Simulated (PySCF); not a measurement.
Core levels of Ag(CO)F ([O+]#[C-]->[Ag][F], CAgFO)

Geometry (Å), atoms numbered from 1 in this order:
```xyz
4

Ag    0.038   -0.019   -0.784
C    -0.007   -0.022    1.170
O    -0.031   -0.028    2.297
F     0.083   -0.021   -2.713
```

Calculated values (PySCF 2.14 with density-fitted X2C routines): core levels, PBE0/pcJ-1 (dyall-v2z on Ag), no solvent, Gaussian nuclear model, structure from PBE0-D3(BJ)/def2-SVP.

Spinor energies are not binding energies: they lack relaxation and carry the functional's self-interaction error, while the splittings of deep shells compare well with spectra.

(1) List the spinor energies −ε of Ag1 between 25 eV and 9 keV with their spin–orbit splittings (spin–orbit X2C-1e with SNSO screening).

(2) What binding energies does ΔSCF with one localised hole give?

## Answers

(1) 
```csv
shell,−ε (eV),splitting (eV)
2s,3760.1,
2p1/2,3491.3,174.95
2p3/2,3316.4,
3s,700.5,
3p1/2,593.4,31.25
3p3/2,562.1,
3d3/2,373.0,6.19
3d5/2,366.9,
4s,102.48,
4p1/2,68.24,5.20
4p3/2,63.04,
```

(2) 
```tsv
atom	line	binding energy (eV)	−ε less binding energy (eV)	partner line (eV)
Ag1	3d5/2	375.17	-8.31	3d3/2 381.36
```

−ε falls short of the binding energy where the functional's self-interaction lifts the orbital by more than relaxation lowers the ion. The partner line adds the orbital splitting. Absolute values are off by a few eV, shifts between compounds are better.

Timing: the PySCF run behind this (4 atoms in its input) took 35 s of wall time on one thread of Intel Xeon Platinum 8375C, with a peak memory of 0.89 GiB. The host was shared with other jobs.
